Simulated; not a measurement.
Task: Ionisation of the radon ion Rn3+, [Hg] 6p3, to [Hg] 6p2 as the strength of local exchange is varied. All-electron calculation, Dirac Kohn-Sham, Slater X-alpha exchange (alpha = 2/3 is LDA exchange), no correlation, spin-unpolarised, spherical densities, finite nucleus; open shells fill j = l - 1/2 first; Fermi nuclear charge, rms radius 5.6915 fm. Program: a radial shooting solver on a logarithmic mesh with Libxc functionals.

alpha  E(Rn3+) (hartree)  exchange (hartree)  IE (eV)  -e of the level emptied (eV)  <r> of it (bohr)
0.667        -23588.8216           -402.0679   36.691                31.784 (6p3/2)             2.245
0.765        -23647.9696           -462.2905   38.058                33.113 (6p3/2)             2.209
0.776        -23654.6179           -469.0686   38.213                33.264 (6p3/2)             2.205
0.872        -23712.7175           -528.3794   39.579                34.595 (6p3/2)             2.171
0.981        -23778.8559           -596.0637   41.158                36.137 (6p3/2)             2.135
1.007        -23794.6589           -612.2623   41.540                36.510 (6p3/2)             2.126
?            -23543.6547           -356.1777   35.662                30.785 (6p3/2)             2.274

Which alpha was used in the last row?

Result: alpha = 0.592. NIST Atomic Spectra Database: 37 +/- 1.7 eV (theoretical). The Delta-SCF value meets it near alpha = 0.68. Spin polarisation and multiplet splitting are left out, so open shells lie too high by an amount that depends on their filling.

Beside tabulated values, note that spin-unpolarised runs miss the spin-polarisation part of the exchange energy of open shells.

Timing: 14 timed runs behind this needed 0.21 to 0.22 s of wall time each (median 0.21 s), on one thread (processor not recorded).
